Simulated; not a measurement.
Search for a first-order saddle point of C3H5BrClF, singlet.

in.yaml

```yaml
crystal:
  periodic: [false, false, false]
  atoms:
    - {symbol: Br, position_ang: [0.454092, -2.718044, -0.516593]}
    - {symbol: C, position_ang: [-0.132915, 0.025598, -1.234449]}
    - {symbol: Cl, position_ang: [0.666891, 0.146405, -2.702527]}
    - {symbol: F, position_ang: [-1.405425, -0.124133, -1.323130]}
    - {symbol: C, position_ang: [0.492866, 0.268705, 0.021393]}
    - {symbol: C, position_ang: [-0.418933, 0.546615, 1.196890]}
    - {symbol: H, position_ang: [1.390306, 0.892257, -0.087947]}
    - {symbol: H, position_ang: [0.883373, -0.856474, 0.129450]}
    - {symbol: H, position_ang: [0.180020, 0.602494, 2.115212]}
    - {symbol: H, position_ang: [-1.139054, -0.275445, 1.316523]}
    - {symbol: H, position_ang: [-0.971122, 1.491922, 1.085178]}
basis:
  gaussian: {orbitals: def2-TZVP}
hamiltonian: {xc: pbe0, dispersion: d4}
saddle:
  f_tol: 0.01
  max_steps: 50
  order_check: false
  mode_guess:
    - [0.2340, 0.0084, 0.3401]
    - [-0.0338, 0.6049, 0.0124]
    - [0.0132, -0.0400, 0.0179]
    - [0.0353, -0.0961, 0.0164]
    - [-0.1431, 0.1723, -0.1427]
    - [0.0034, -0.0181, 0.0101]
    - [0.0690, -0.1124, 0.0342]
    - [-0.1935, -0.4820, -0.2985]
    - [0.0142, -0.0139, -0.0024]
    - [-0.0012, -0.0106, -0.0057]
    - [0.0024, -0.0124, 0.0181]
```

An equivalent command:

```bash
dft run in.yaml --threads 2 --pin off --events-out ev --progress --plain --backend cuda --devices 0,
```

Output of the program:

```
Functional definition: PBE0
  name "PBE0"
  cite "Adamo & Barone, J. Chem. Phys. 110, 6158 (1999) doi:10.1063/1.478522"
  cite "Perdew, Burke & Ernzerhof, Phys. Rev. Lett. 77, 3865 (1996) doi:10.1103/PhysRevLett.77.3865"
  parent pbe
  parameter a = 0.25
  parameter kappa = 0.804
  parameter beta = 0.06672455060314922
  exchange = (1 - a)*pbe_x(kappa = kappa, mu = beta*pi^2/3) + a*exact_x
  correlation = pbe_c(beta = beta)
1597 factors; their error is unknown
mean field evaluation 1: about -88452.8477 eV, gradient 5.5e1 eV
mean field evaluation 2: about -88441.8410 eV, gradient 8.2e1 eV
mean field evaluation 4: about -88459.9535 eV, gradient 8.0e0 eV
mean field evaluation 8: about -88460.1192 eV, gradient 2.3e-1 eV
mean field evaluation 16: about -88460.5933 eV, gradient 1.9e-3 eV
mean field -88460.59332504 eV, -3250.8668439514 hartree, gradient 3.9e-5 eV, S^2 0.000000; 0 other end points of the search recorded, 0 dependent functions left out
the calculation of the forces begins
reference -88460.59335358 eV, -3250.8668450005 hartree; 42, 42 occupied and 197, 197 virtual orbitals, 1597 factors
these checks for a lower state are left out or cut short: stability, starts, cluster_reference, orbital_swaps, neighbouring_geometries, increment
1597 factors; their error is unknown
mean field -88460.59458476 eV, -3250.8668902453 hartree, gradient 3.3e-6 eV, S^2 0.000000; 0 other end points of the search recorded, 0 dependent functions left out
the calculation of the forces begins
reference -88460.59461329 eV, -3250.8668912938 hartree; 42, 42 occupied and 197, 197 virtual orbitals, 1597 factors
these checks for a lower state are left out or cut short: stability, starts, cluster_reference, orbital_swaps, neighbouring_geometries, increment
1597 factors; their error is unknown
mean field evaluation 32: about -88460.5924 eV, gradient 6.0e-1 eV
mean field -88460.59286168 eV, -3250.8668269235 hartree, gradient 3.2e-6 eV, S^2 0.000000; 0 other end points of the search recorded, 0 dependent functions left out
the calculation of the forces begins
reference -88460.59289023 eV, -3250.8668279725 hartree; 42, 42 occupied and 197, 197 virtual orbitals, 1597 factors
saddle step   1: F+E_penalty+E_count = -88460.83106981 eV  max|allowed force component| = 2.485e-1 eV/Å  curvature = -14.2881 eV/Å²  mode residual = 5.06e-1 eV/Å²  Δτ_max = 0.0000 Å  (1 rotations, 3 force calls, 85 SCF iters)  cluster: 3 rotations left out, max|force component along them| = 2.050e-7 eV/Å
saddle step   2: F+E_penalty+E_count = -88460.83979324 eV  max|allowed force component| = 1.546e-1 eV/Å  curvature = -13.9302 eV/Å²  mode residual = 5.26e-1 eV/Å²  Δτ_max = 0.0101 Å  (1 rotations, 3 force calls, 91 SCF iters)  cluster: 3 rotations left out, max|force component along them| = 7.746e-8 eV/Å
saddle step   3: F+E_penalty+E_count = -88460.84174172 eV  max|allowed force component| = 7.973e-2 eV/Å  curvature = -13.3211 eV/Å²  mode residual = 4.85e-1 eV/Å²  Δτ_max = 0.0112 Å  (1 rotations, 3 force calls, 93 SCF iters)  cluster: 3 rotations left out, max|force component along them| = 5.996e-8 eV/Å
saddle step   4: F+E_penalty+E_count = -88460.84263117 eV  max|allowed force component| = 6.212e-2 eV/Å  curvature = -12.9656 eV/Å²  mode residual = 4.46e-1 eV/Å²  Δτ_max = 0.0109 Å  (1 rotations, 3 force calls, 94 SCF iters)  cluster: 3 rotations left out, max|force component along them| = 6.885e-8 eV/Å
saddle step   5: F+E_penalty+E_count = -88460.84297991 eV  max|allowed force component| = 4.116e-2 eV/Å  curvature = -12.7558 eV/Å²  mode residual = 3.09e-1 eV/Å²  Δτ_max = 0.0085 Å  (1 rotations, 3 force calls, 93 SCF iters)  cluster: 3 rotations left out, max|force component along them| = 6.593e-8 eV/Å
saddle step   6: F+E_penalty+E_count = -88460.84304634 eV  max|allowed force component| = 1.352e-2 eV/Å  curvature = -12.7082 eV/Å²  mode residual = 2.30e-1 eV/Å²  Δτ_max = 0.0037 Å  (1 rotations, 3 force calls, 94 SCF iters)  cluster: 3 rotations left out, max|force component along them| = 6.687e-8 eV/Å
saddle step   7: F+E_penalty+E_count = -88460.84306607 eV  max|allowed force component| = 7.441e-3 eV/Å  curvature = -12.7134 eV/Å²  mode residual = 1.27e-1 eV/Å²  Δτ_max = 0.0013 Å  (1 rotations, 13 force calls, 361 SCF iters)  cluster: 3 rotations left out, max|force component along them| = 6.746e-8 eV/Å
saddle step   8: F+E_penalty+E_count = -88460.84307972 eV  max|allowed force component| = 1.189e-3 eV/Å  curvature = -12.7981 eV/Å² (error put at 0.0239; -12.8217 at half of saddle.amplitude)  mode residual = 1.32e-1 eV/Å²  Δτ_max = 0.0061 Å  (1 rotations, 8 force calls, 223 SCF iters)  cluster: 3 rotations left out, max|force component along them| = 6.915e-8 eV/Å
Total energy: -88460.84310818 eV, -3250.8760233126 hartree
Atom 0 at     0.475315    -2.751022    -0.534727 Å, force     0.000056     0.000063     0.000174 eV/Å
Atom 1 at    -0.134866     0.035027    -1.232851 Å, force     0.000442     0.000521    -0.000421 eV/Å
Atom 2 at     0.662299     0.141796    -2.689528 Å, force    -0.000214    -0.000163     0.000269 eV/Å
Atom 3 at    -1.406184    -0.117744    -1.322205 Å, force    -0.000289    -0.000186    -0.000051 eV/Å
Atom 4 at     0.489372     0.261095     0.023865 Å, force     0.000396    -0.001189     0.000177 eV/Å
Atom 5 at    -0.421195     0.548964     1.197144 Å, force    -0.000155     0.000114     0.000040 eV/Å
Atom 6 at     1.375452     0.886723    -0.084636 Å, force    -0.000049     0.000124     0.000043 eV/Å
Atom 7 at     0.883744    -0.842839     0.135259 Å, force    -0.000305     0.000822    -0.000311 eV/Å
Atom 8 at     0.178298     0.601085     2.105346 Å, force    -0.000111    -0.000135     0.000024 eV/Å
Atom 9 at    -1.145772    -0.256670     1.320547 Å, force     0.000044     0.000165     0.000006 eV/Å
Atom 10 at    -0.956364     1.493485     1.081787 Å, force     0.000185    -0.000136     0.000049 eV/Å
Dipole moment:    -0.063403     1.474511    -0.105290 e Å

[the SCF lines of later steps are left out]
```

Time: 4.1 min of wall clock on 2 CPU threads and a share of one NVIDIA H100; the host was shared. Peak host memory: 0.93 GiB.
